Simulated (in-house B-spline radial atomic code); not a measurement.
The outermost shell (largest non-relativistic mean radius) with and without relativity; Dirac values are averaged over j. Computed with a radial B-spline atomic code at the basis-set limit: non-relativistic Hartree-Fock and Dirac-Hartree-Fock, averages of the configuration (point nuclei without relativity, finite nuclei with it).

```tsv
ion	configuration	outermost shell	radius non-relativistic (bohr)	radius Dirac (bohr)	radius change (%)	level non-relativistic (eV)	level Dirac (eV)	spin-orbit splitting (eV)
F5+	[He] 2s2	2s	0.80846	0.80744	-0.12658	-154.165	-154.34	-
Mn5+	[Ar] 3d2	3d	0.90191	0.90447	0.28385	-94.900	-94.487	0.16223
Cs5+	[Kr] 4d10 5s2 5p2	5p	1.8399	1.8167	-1.2582	-67.687	-68.315	2.2941
La5+	[Kr] 4d10 5s2 5p4	5p	1.6963	1.6737	-1.3298	-75.032	-75.778	3.0938
Sm5+	[Xe] 4f3	5p	1.5013	1.4739	-1.8208	-86.650	-87.982	5.0076
Po5+	[Xe] 4f14 5d10 6s1	?	?	?	?	?	?	?
Fr5+	[Xe] 4f14 5d10 6s2 6p2	?	?	?	?	?	?	?
Lr5+	[Rn] 5f12	6p	1.5016	1.3917	-7.3206	-88.244	-96.47	23.31
Rf5+	[Rn] 5f13	6p	1.485	1.372	-7.6067	-89.216	-98.001	24.725
```

Fill in the row of Po5+.

outermost shell: 6s; radius non-relativistic (bohr): 2.0656; radius Dirac (bohr): 1.8661; radius change (%): -9.6574; level non-relativistic (eV): -62.177; level Dirac (eV): -69.417.

Fill in the row of Fr5+.

outermost shell: 6p; radius non-relativistic (bohr): 2.0351; radius Dirac (bohr): 1.9606; radius change (%): -3.6604; level non-relativistic (eV): -61.873; level Dirac (eV): -63.783; spin-orbit splitting (eV): 6.4688.

Timing: 18 timed runs behind this needed 0.02 to 1.9 s of wall time each (median 0.22 s), on one thread (processor not recorded).
